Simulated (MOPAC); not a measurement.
MOPAC input (PM7):

```
PM7 FORCE THERMO(298,298) PRECISE LET CHARGE=1 GEO-OK AUX(PRECISION=9) THREADS=1
H5Si2

Si    1.16234745 1   -0.11859166 1    0.01706369 1
Si   -1.06479514 1    0.10871562 1   -0.01593693 1
H     2.03609553 1    1.00683008 1    0.35375869 1
H     1.79854447 1   -1.40897244 1   -0.25399180 1
H    -1.54040265 1   -0.18639948 1    1.34301465 1
H    -1.43509575 1    1.48017940 1   -0.38495733 1
H    -1.66278304 1   -0.83534088 1   -0.96748516 1
```

Output:

```
 *******************************************************************************
 **                                                                           **
 **                              MOPAC v23.2.5                                **
 **                                                                           **
 *******************************************************************************
 ** MOPAC's Digital Object Identifier: https://doi.org/10.5281/zenodo.6511958 **
 **                                                                           **
 ** Please cite the open-source release paper for use of this MOPAC version:  **
 ** J. E. Moussa and J. J. P. Stewart (2026)                                  **
 ** MOPAC: An open-source semiempirical molecular orbital program             **
 ** J. Open Source Softw., 11(119), 8025, https://doi.org/10.21105/joss.08025 **
 *******************************************************************************

                              PM7 CALCULATION RESULTS

 *******************************************************************************
 *  PM7        - The PM7 Hamiltonian to be used
 *  GEO-OK     - OVERRIDE INTERATOMIC DISTANCE AND OTHER SAFETY CHECKS
 *
 *
 *
 *                 CHARGE ON SYSTEM = +1
 *
 *
 *
 *  LET        - OVERRIDE SOME SAFETY CHECKS
 *  PRECISE    - TIGHTER CRITERIA TO BE USED
 *  FORCE      - FORCE CALCULATION SPECIFIED
 *  AUX        - OUTPUT AUXILIARY INFORMATION
 *  THERMO     - THERMODYNAMIC QUANTITIES TO BE CALCULATED
 *******************************************************************************
PM7 FORCE THERMO(298,298) PRECISE LET CHARGE=1 GEO-OK AUX(PRECISION=9) THREADS=1
 H5Si2

   ATOM   CHEMICAL          X               Y               Z
  NUMBER   SYMBOL      (ANGSTROMS)     (ANGSTROMS)     (ANGSTROMS)

     1      Si          1.16234745  *  -0.11859166  *   0.01706369  *
     2      Si         -1.06479514  *   0.10871562  *  -0.01593693  *
     3       H          2.03609553  *   1.00683008  *   0.35375869  *
     4       H          1.79854447  *  -1.40897244  *  -0.25399180  *
     5       H         -1.54040265  *  -0.18639948  *   1.34301465  *
     6       H         -1.43509575  *   1.48017940  *  -0.38495733  *
     7       H         -1.66278304  *  -0.83534088  *  -0.96748516  *

          CARTESIAN COORDINATES

    NO.       ATOM           X           Y           Z

     1        Si          1.1623     -0.1186      0.0171
     2        Si         -1.0648      0.1087     -0.0159
     3         H          2.0361      1.0068      0.3538
     4         H          1.7985     -1.4090     -0.2540
     5         H         -1.5404     -0.1864      1.3430
     6         H         -1.4351      1.4802     -0.3850
     7         H         -1.6628     -0.8353     -0.9675

 General Reference for PM7:
 "Optimization of Parameters for Semiempirical Methods VI: More Modifications to the
 NDDO Approximations and Re-optimization of Parameters", J. J. P. Stewart, J. Mol. Mod., 1:32, 19 (2013)
[...]
 REDUCED MASS        0.3552         Si1 -- H 4          +8.1% ( 23.7%)      1.5%
 EFFECTIVE MASS      1.7056
 FORCE CONSTANT      0.1373

 VIBRATION         11    5A"         ATOM PAIR     ENERGY CONTRIBUTION    RADIAL
 FREQUENCY          2236.40         Si1 -- H 4         +49.3% ( 71.1%)     98.7%
 TRANSITION DIPOLE   0.7978         Si1 -- H 3         +49.3% ( 71.1%)     98.7%
 TRAVEL (Ang.)       0.2437         Si2 -- H 6          +0.6% (  8.0%)     99.0%
 REDUCED MASS        0.5079         Si2 -- H 7          +0.6% (  8.0%)     99.0%
 EFFECTIVE MASS      1.4622
 FORCE CONSTANT      1.4966

 VIBRATION         12    7A'         ATOM PAIR     ENERGY CONTRIBUTION    RADIAL
 FREQUENCY          2241.64         Si2 -- H 5         +83.7% ( 92.3%)     99.9%
 TRANSITION DIPOLE   0.6359         Si2 -- H 6          +7.9% ( 28.3%)     82.9%
 TRAVEL (Ang.)       0.2044         Si2 -- H 7          +7.9% ( 28.3%)     82.9%
 REDUCED MASS        0.7202         Si1 -- Si2          +0.2% (  4.4%)      0.0%
 EFFECTIVE MASS      1.3906
 FORCE CONSTANT      2.1321

 VIBRATION         13    6A"         ATOM PAIR     ENERGY CONTRIBUTION    RADIAL
 FREQUENCY          2247.54         Si2 -- H 6         +49.2% ( 70.8%)     98.6%
 TRANSITION DIPOLE   0.7236         Si2 -- H 7         +49.2% ( 70.8%)     98.6%
 TRAVEL (Ang.)       0.2453         Si1 -- H 3          +0.6% (  7.9%)     98.2%
 REDUCED MASS        0.4987         Si1 -- H 4          +0.6% (  7.9%)     98.2%
 EFFECTIVE MASS      1.4080
 FORCE CONSTANT      1.4843

 VIBRATION         14    8A'         ATOM PAIR     ENERGY CONTRIBUTION    RADIAL
 FREQUENCY          2248.90         Si1 -- H 3         +49.6% ( 69.7%)     98.3%
 TRANSITION DIPOLE   0.8007         Si1 -- H 4         +49.6% ( 69.7%)     98.3%
 TRAVEL (Ang.)       0.2480         Si2 -- H 6          +0.4% (  5.9%)     93.3%
 REDUCED MASS        0.4873         Si2 -- H 7          +0.4% (  5.9%)     93.3%
 EFFECTIVE MASS      1.1616
 FORCE CONSTANT      1.4521

 VIBRATION         15    9A'         ATOM PAIR     ENERGY CONTRIBUTION    RADIAL
 FREQUENCY          2261.81         Si2 -- H 7         +42.2% ( 64.0%)     98.6%
 TRANSITION DIPOLE   0.3153         Si2 -- H 6         +42.2% ( 64.0%)     98.6%
 TRAVEL (Ang.)       0.2822         Si2 -- H 5         +15.2% ( 38.4%)     94.1%
 REDUCED MASS        0.3743         Si1 -- H 3          +0.2% (  4.5%)     99.5%
 EFFECTIVE MASS      1.1055
 FORCE CONSTANT      1.1282

      SYMMETRY NUMBER FOR POINT-GROUP Cs  =  1

          SYSTEM IS A GROUND STATE

 H5Si2

          MOLECULE IS NOT LINEAR

          THERE ARE 15 GENUINE VIBRATIONS IN THIS SYSTEM
          THIS THERMODYNAMICS CALCULATION IS LIMITED TO
          MOLECULES WHICH HAVE NO INTERNAL ROTATIONS

                    CALCULATED THERMODYNAMIC PROPERTIES
                                          *
   TEMP. (K)   PARTITION FUNCTION   H.O.F.    ENTHALPY  HEAT CAPACITY ENTROPY
                                   KCAL/MOL   CAL/MOLE    CAL/K/MOL  CAL/K/MOL

 298.00  VIB.     0.1127D+02                  1545.8843    11.2778    10.0015
         ROT.     0.2051D+05                   888.2803     2.9808    22.7111
         INT.     0.2312D+06                  2434.1646    14.2586    32.7126
         TRA.     0.4630D+27                  1480.4672     4.9680    38.2526
         TOT.                      227.448    3914.6318    19.2266    70.9652

   *: NOTE: HEATS OF FORMATION ARE RELATIVE TO THE
            ELEMENTS IN THEIR STANDARD STATE AT 298K
              (=  Standard Enthalpy of Formation).

            Hvib:  Zero-point energy is not included.
                   frequencies of less than zero cm-1 are not included.
            Hrot = (3/2)RT
            Htra = (3/2)RT + pV = (5/2)RT

            Heat capacity is Cp, not Cv

          For more information, see: HTTP://OpenMOPAC.net/Manual/thermochemistry.html

           FORCE CONSTANT IN CARTESIAN COORDINATES (Millidynes/A)

    ATOM   CHEMICAL       X               Y               Z
   NUMBER   SYMBOL  FORCE CONSTANT  FORCE CONSTANT  FORCE CONSTANT

      1      Si        3.035282        4.348474        0.660767
      2      Si        2.675862        4.219822        4.099792
      3       H        0.954653        2.170452        0.072562
      4       H        0.954661        2.168109        0.074897
      5       H        0.444310        0.219978        2.662475
      6       H        0.571672        1.980966        0.823705
      7       H        0.571667        2.052648        0.752028

 **********************
 *                    *
 * JOB ENDED NORMALLY *
 *                    *
 **********************

 == MOPAC DONE ==
```

The dipole moment of an ion depends on the origin.
